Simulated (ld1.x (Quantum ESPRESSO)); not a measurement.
## Building the TM potential for nitrogen (N) (PBEsol, non-relativistic).

```json
{
  "Element": "N (Z = 7)",
  "Generator": "ld1.x (Quantum ESPRESSO) 7.5",
  "Type": "norm-conserving Troullier–Martins (Kleinman–Bylander form)",
  "Functional": "PBEsol",
  "Relativity": "non-relativistic",
  "Frozen core": "[He]",
  "Valence charge": "5",
  "Reference configuration": "2s2 2p3",
  "Partial waves": "2s (bound): rc 0.75 bohr; 2p (bound): rc 2.00 bohr; 3d channel at 0.25 Ry: rc 1.60 bohr",
  "Local potential": "the d channel",
  "Core correction": "a·sin(br)/r model core inside 0.55 bohr"
}
```

All-electron outer shells of the reference configuration (PBEsol, non-relativistic, ld1.x):

```json
{"shell": "2s", "level (eV)": "-18.43", "outermost node (bohr)": "0.32", "outermost maximum (bohr)": "1.02"}
{"shell": "2p", "level (eV)": "-7.04", "outermost node (bohr)": "–", "outermost maximum (bohr)": "0.98"}
```

Calculated quality:

- Cutoffs needed: 100 Ry and 230 Ry (the cutoffs (Ry, on a coarse ladder) from which the occupation-weighted sum of valence levels, in a spherical-Bessel basis at the reference potential, stays within 10 and 1 mRy of its value at 400 Ry)
- Ghost test: no extra level below or beside the all-electron valence levels (s, p, d, f tested) (spherical-Bessel basis up to 400 Ry, 20 bohr box)
- Largest excitation error: +2686 meV (all-electron minus pseudo) for 2s1 2p0, out of 7 test configurations

Generation and tests took about 0.5 s on one core of a shared server CPU.
